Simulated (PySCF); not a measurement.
Species: C4H4O3Si.
Cartesian coordinates in Å at the GFN2-xTB level; atoms count from 1:
```xyz
12
C4H4O3Si angstrom
O      3.4808   -0.4706   -0.1352
C      2.3125   -0.4385   -0.1471
C      1.0188   -0.3025   -0.1147
C      0.3630    0.9428    0.4349
C     -1.1475    0.7620    0.3150
O     -1.9282    1.6031    0.6771
Si    -1.4457   -0.9682   -0.4753
O      0.1586   -1.2836   -0.5787
H      0.6566    1.8378   -0.1193
H      0.6165    1.1090    1.4850
H     -2.0143   -0.8847   -1.8117
H     -2.0699   -1.9072    0.4440
```

Probes without a nucleus sit at each ring's centroid and 1 Å off its mean plane on both sides; NICS is minus the shielding there, NICSzz its component along the normal. Level: GIAO PBE0/pcSseg-1 (PySCF, non-relativistic, gas phase) on the GFN2-xTB geometry, one conformer.

Ring bond lengths (Å), with Mayer bond orders in brackets: C3–C4 1.511 (0.97), C4–C5 1.526 (0.93), C5–Si7 1.925 (0.82), Si7–O8 1.638 (0.97), O8–C3 1.385 (0.90).

Question: What do the NICS probes read (ppm)?

Answer: 
```csv
ring,type,NICS(0),"NICS(1), two faces","NICS(1)zz, two faces",rms pucker (Å),"centre to ring atoms, mean (Å)"
C3–C4–C5–Si7–O8,5-membered ring with O and Si; formal bonds all single,1.7,-0.1 / -0.1,-2.7 / -2.7,0.00,1.35
```

Question: What do they say, and how far can they be read as aromaticity?

Answer: 
- C3–C4–C5–Si7–O8: mean NICS(1)zz -2.7 ppm, near zero. C4, Si7 have four or more neighbours, so the value isn't read as a sign of a π ring current.

Question: At the second NICS(1) probe listed for ring C3–C4–C5–Si7–O8, 1 Å off the ring, what do the in-plane components average?

Answer: The isotropic value is a third of the trace: (3 × -0.1 − (-2.7))/2 = 1.2 ppm.

Question: How shielded are the nuclei of the rings and their hydrogens (means over atoms taken as equivalent)?

Answer: 
```tsv
atoms	environment	σ isotropic (ppm)	principal values of the symmetric part, first atom (ppm)
C3	outer carbon of cumulated double bonds	95.7	17.7, 108.1, 161.3
C4	sp3 carbon next to a carbonyl	145.1	114.0, 139.4, 182.0
C5	carbonyl carbon	-61.1	-148.2, -96.8, 61.6
Si7	oxygen-bound silicon	399.2	310.1, 414.0, 473.6
O8	silyl ether oxygen	358.8	243.9, 344.9, 487.5
H9 (×2)	methylene hydrogen	28.07	23.4, 27.4, 33.4
H11 (×2)	Si–H hydrogen	26.87	23.0, 25.0, 32.6
```

Cost: the PBE0/pcSseg-1 NMR shielding run behind this (12 atoms in its input) needed 68 s of wall time on one thread of Intel Xeon at 2.5 GHz, with a peak memory of 0.73 GiB. The host was shared with other jobs.
